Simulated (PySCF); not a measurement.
C₂H₅BBrF. Atoms are numbered in the order given.

```xyz
10

B      0.2954    -0.4638     0.0000
F      1.5933    -0.7577     0.0000
Br    -0.1610     1.4193     0.0000
C     -0.8117    -1.5738     0.0000
C     -0.3080    -3.0218     0.0000
H     -1.4743    -1.3735    -0.8732
H     -1.4743    -1.3735     0.8732
H      0.3162    -3.2353     0.8910
H      0.3162    -3.2353    -0.8910
H     -1.1470    -3.7460     0.0000
```

The structure is a stationary point at PBE-D3(BJ)/def2-SVP. The structure was generated by enumeration, and PubChem lists no compound with its InChIKey, so it may never have been made. The values are those of a single conformer.

Calculation: PBE/def2-TZVP in PySCF.

ESP charges are fitted to the potential on shells at 1.4 to 2.0 van der Waals radii. Atomic charges (e):

| atom | Löwdin | Mulliken | IAO | meta-Löwdin | ESP fit |
|---|---|---|---|---|---|
| B1 | -1.03 | ? | 0.39 | 0.36 | 0.23 |
| F2 | 0.36 | ? | -0.27 | -0.24 | -0.18 |
| Br3 | 0.50 | -0.10 | -0.05 | -0.09 | -0.15 |
| C4 | -0.27 | -0.28 | -0.43 | -0.33 | 0.20 |
| C5 | -0.30 | -0.34 | -0.42 | -0.33 | -0.25 |
| H6 | 0.18 | ? | 0.17 | 0.14 | -0.02 |
| H7 | 0.18 | ? | 0.17 | 0.14 | -0.02 |
| H8 | 0.13 | 0.12 | 0.14 | 0.12 | 0.07 |
| H9 | 0.13 | 0.12 | 0.14 | 0.12 | 0.07 |
| H10 | 0.12 | 0.12 | 0.15 | 0.12 | 0.06 |

Task: Complete the blanks. (An estimate is asked for; the answer gives what the named calculation found.)

Result: 
- B1, Mulliken: 0.26
- F2, Mulliken: -0.18
- H6, Mulliken: 0.14
- H7, Mulliken: 0.14

Computed Mayer and Wiberg (Löwdin basis) orders of the bonds:
| bond | Mayer | Wiberg |
|---|---|---|
| B1–F2 | 1.29 | 2.11 |
| B1–Br3 | 1.29 | 2.03 |
| B1–C4 | 1.06 | 1.29 |
| C4–C5 | 0.99 | 1.27 |
| C4–H6 | 0.92 | 0.79 |
| C4–H7 | 0.92 | 0.79 |
| C5–H8 | 0.97 | 0.90 |
| C5–H9 | 0.97 | 0.90 |
| C5–H10 | 0.96 | 0.91 |
